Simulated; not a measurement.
Reaction (redistribution): `[SiH3][SnH]([Cl])[Cl]` + `C[O][Al]([OH])[OH]` → `[Cl][SnH2][Cl]` + `C[O][Al]([OH])[O][SiH3]`

Isolated molecules relaxed with PBE0-D4/def2-TZVP; ΔE leaves out vibrations. CCSD(T)/CBS is the MP2 limit (def2-TZVPP, def2-QZVPP) plus CCSD(T) − MP2 in def2-TZVPP, frozen cores. Functionals use def2-TZVPP. B3LYP here is the variant with VWN-RPA as its local correlation; programs differ in this. def2 core potentials past Kr. For Sn outer-core shells are correlated without core-valence functions, which leaves a few kJ/mol of doubt a bond. Each species was taken in one conformer, which may not be the lowest.

```json
{"level": "B3LYP", "ΔE (kcal/mol)": "-17.2"}
{"level": "CAM-B3LYP", "ΔE (kcal/mol)": "-19.3"}
{"level": "RPA@PBE/def2-TZVPP", "ΔE (kcal/mol)": "-18.6"}
{"level": "HF/def2-TZVPP", "ΔE (kcal/mol)": "-24.4"}
```

Task: What does CCSD(T)/CBS give? (An estimate is asked.)

Result: the program gave: -16.5 kcal/mol. The listed levels differ from it by -0.7, -2.8, -2.1, -7.9 kcal/mol.

Largest T1 diagnostic among the species: 0.012.

Leaving LDA and LC-ωPBE aside and taking each functional with its dispersion term where it has one, the values, not all of them listed here, spread over 8.0 kcal/mol, from B97M-V to PBE-D4. LDA lies −0.8 kcal/mol from PBE without D4. From r2SCAN to r2SCAN0 (25 % exact exchange), in def2-TZVPP and without D4, ΔE moves by −0.9 kcal/mol.

CCSD(T)/CBS has its own doubt, a few kJ/mol and more with outer-core shells, so smaller differences from it don't rank the levels.

Wall-clock times of runs on species here (5 to 13 atoms): PBE-D4/def2-TZVPP single point (4 runs), 1.6 to 3 s each on 2 to 4 threads, plus one NVIDIA H100 GPU for one of the runs; PBE0-D4/def2-TZVP vibrational analysis (4 runs), 22 s to 1.9 min each on 2 to 4 threads, plus one NVIDIA H100 GPU for one of the runs. They ran on various AMD EPYC and Arm Neoverse processors (where recorded). Some hosts and some GPUs were shared, so the times are rough. The program was a development build.
